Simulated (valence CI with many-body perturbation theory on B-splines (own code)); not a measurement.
Level structure of Md50+

Method: configuration interaction combined with many-body perturbation theory (CI+MBPT): five valence electrons over a frozen Dirac-Fock core [Kr] 4d10, radial functions for each j: 7 s, 7 p, 7 d, 7 f, 4 g, 2 h, with the one-electron correlation potential Σ1, the two-electron term Σ2, the three-electron term Σ3, Breit, model QED; selected CI, second order for the rest (own B-spline code, finite nucleus).

The last digits are not significant, and no measured levels were compared; by estimate large intervals hold to a few tenths of a per cent, small ones and those within an open d or f shell to about a per cent. Among the levels kept, up to 520 cm⁻¹ of a level comes from second order outside the variational space, and about a tenth of that is noise between levels of different J, which matters for small intervals. Only levels of the ground parity were solved; by the run's estimate the other parity begins above the list, which can be wrong where configurations are misplaced.

Levels 1 to 45 of 50, with energies above the lowest level, (4f5/2^5) J=5/2. "Leading %" is the weight of the configuration and term that name the level; weights of strongly mixed levels are sums over their largest components and can fall short. In the jj column 3d3/2^4 stands for four electrons in 3d with j = 3/2. Lifetimes count E1, E2, E3, M1 and M2 decay at the calculated energies, and are blank where another channel may lead or the interval is too uncertain; long ones can be off by a factor of two.

```csv
No.,Configuration,Term,J,E (eV),Leading %,Lifetime,g,Leading jj
1,4f5,4G°,5/2,0.000,35,,0.751,4f5/2^5 (96 %)
2,4f5,6H°,7/2,19.485,40,6.59 μs,0.972,4f5/2^4 4f7/2 (96 %)
3,4f5,6H°,5/2,21.031,31,7.62 μs,0.908,4f5/2^4 4f7/2 (94 %)
4,4f5,4F°,3/2,21.971,38,12.5 μs,0.837,4f5/2^4 4f7/2 (97 %)
5,4f5,6F°,1/2,24.009,37,4.40 ms,-0.067,4f5/2^4 4f7/2 (94 %)
6,4f5,2L°,15/2,25.031,29,,0.989,4f5/2^4 4f7/2 (98 %)
7,4f5,6H°,9/2,25.740,23,309 μs,1.002,4f5/2^4 4f7/2 (90 %)
8,4f5,4I°,11/2,27.358,21,24.9 ms,0.999,4f5/2^4 4f7/2 (93 %)
9,4f5,2K°,13/2,28.065,22,7.21 ms,0.991,4f5/2^4 4f7/2 (92 %)
10,4f5,6F°,7/2,29.584,18,69.8 μs,1.070,4f5/2^4 4f7/2 (84 %)
11,4f5,2G°,9/2,32.471,17,246 μs,1.077,4f5/2^4 4f7/2 (85 %)
12,4f5,4P°,5/2,34.690,18,38.1 μs,1.250,4f5/2^4 4f7/2 (87 %)
13,4f5,4G°,11/2,35.957,24,472 μs,1.105,4f5/2^4 4f7/2 (84 %)
14,4f5,4P°,3/2,37.330,27,220 μs,1.501,4f5/2^4 4f7/2 (93 %)
15,4f5,6H°,9/2,43.053,35,3.44 μs,1.026,4f5/2^3 4f7/2^2 (91 %)
16,4f5,6F°,5/2,44.029,33,3.08 μs,0.911,4f5/2^3 4f7/2^2 (94 %)
17,4f5,4M°,15/2,45.093,35,7.42 μs,1.056,4f5/2^3 4f7/2^2 (97 %)
18,4f5,4F°,3/2,45.475,47,4.75 μs,0.758,4f5/2^3 4f7/2^2 (96 %)
19,4f5,6H°,11/2,45.569,41,6.81 μs,1.040,4f5/2^3 4f7/2^2 (88 %)
20,4f5,2G°,7/2,45.865,22,4.25 μs,1.043,4f5/2^3 4f7/2^2 (86 %)
21,4f5,2P°,1/2,46.115,51,4.64 μs,0.203,4f5/2^3 4f7/2^2 (93 %)
22,4f5,4L°,13/2,46.402,32,8.24 μs,1.047,4f5/2^3 4f7/2^2 (91 %)
23,4f5,4M°,17/2,47.176,52,9.93 μs,1.016,4f5/2^3 4f7/2^2 (99 %)
24,4f5,4D°,7/2,47.950,25,31.6 μs,1.245,4f5/2^4 4f7/2 (70 %)
25,4f5,2D°,5/2,48.927,17,5.18 μs,1.144,4f5/2^3 4f7/2^2 (85 %)
26,4f5,4G°,7/2,49.261,34,10.1 μs,1.015,4f5/2^3 4f7/2^2 (83 %)
27,4f5,6F°,9/2,49.765,29,8.58 μs,1.077,4f5/2^3 4f7/2^2 (84 %)
28,4f5,4L°,15/2,50.523,48,15.0 μs,1.002,4f5/2^3 4f7/2^2 (96 %)
29,4f5,2N°,19/2,50.856,36,2.71 ms,1.027,4f5/2^3 4f7/2^2 (96 %)
30,4f5,4H°,9/2,50.912,33,12.7 μs,1.034,4f5/2^3 4f7/2^2 (93 %)
31,4f5,2N°,21/2,51.049,47,31.2 s,1.029,4f5/2^3 4f7/2^2 (98 %)
32,4f5,4P°,3/2,51.075,38,10.3 μs,1.562,4f5/2^3 4f7/2^2 (94 %)
33,4f5,2M°,17/2,51.738,51,8.17 ms,0.997,4f5/2^3 4f7/2^2 (98 %)
34,4f5,2H°,11/2,51.743,24,,1.019,4f5/2^3 4f7/2^2 (94 %)
35,4f5,4K°,13/2,51.942,36,14.0 μs,0.999,4f5/2^3 4f7/2^2 (96 %)
36,4f5,2K°,13/2,52.523,33,18.5 μs,1.015,4f5/2^3 4f7/2^2 (96 %)
37,4f5,6F°,11/2,53.628,27,,1.111,4f5/2^3 4f7/2^2 (78 %)
38,4f5,4F°,9/2,53.657,22,7.78 μs,1.052,4f5/2^3 4f7/2^2 (94 %)
39,4f5,4G°,5/2,53.957,38,14.8 μs,0.845,4f5/2^3 4f7/2^2 (92 %)
40,4f5,2K°,15/2,55.540,40,31.3 μs,1.066,4f5/2^3 4f7/2^2 (96 %)
41,4f5,4D°,7/2,55.802,23,10.4 μs,1.125,4f5/2^3 4f7/2^2 (87 %)
42,4f5,4G°,5/2,56.233,40,5.35 μs,1.092,4f5/2^3 4f7/2^2 (94 %)
43,4f5,2H°,11/2,56.901,37,,0.992,4f5/2^3 4f7/2^2 (94 %)
44,4f5,2D°,3/2,57.580,28,11.1 μs,1.252,4f5/2^3 4f7/2^2 (96 %)
45,4f5,4H°,7/2,57.617,32,21.7 μs,0.899,4f5/2^3 4f7/2^2 (93 %)
```

Where two levels of one J and parity lie close, their mixing, g and order are uncertain.

The ionisation energy to 4f4 3H_4 of the next ion comes out as 2742.3 eV (NIST: 2680 ± 140 eV (theoretical)). All 50 levels together are meant to be complete up to 60.992 eV.

Run time: the calculation behind this took 7.5 min on one thread of AMD EPYC 9R14 (Zen 4). The host was shared with other jobs.
